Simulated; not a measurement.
Exchange energies: the exact (Fock) value of the Kohn-Sham orbitals and density-functional approximations, as 100 (|E| - |E exact|)/|E exact|, negative where the magnitude is too small. Species: Kr [Kr]; Zr37+ [He] 2s1; Be+ [He] 2s1. All-electron calculation, non-relativistic Kohn-Sham, LDA (Slater exchange, Perdew-Wang correlation), spin-polarised, spherical densities, point nucleus. Program: a radial shooting solver on a logarithmic mesh with Libxc functionals. Every spin shell is full or empty, so the densities are truly spherical. Functionals are evaluated on that one density, not self-consistently.

| functional | Kr | Zr37+ | Be+ |
|---|---|---|---|
| exact (hartree) | -93.6838 | -28.4711 | -2.47467 |
| LDA | -5.50 | -13.17 | -13.40 |
| revPBE | -0.21 | -0.11 | +0.15 |
| PW91 | +0.05 | -1.08 | -0.88 |
| WC | -0.94 | -3.36 | -3.26 |
| AM05 | -5.06 | -10.32 | -10.43 |
| SOGGA | -2.51 | -5.79 | -5.74 |
| EV93 | -0.01 | +4.07 | +4.61 |
| APBE | +0.45 | +0.15 | +0.38 |

Time and hardware: 3 timed runs behind this took 0.1 to 0.26 s of wall time each, on one thread (processor not recorded).
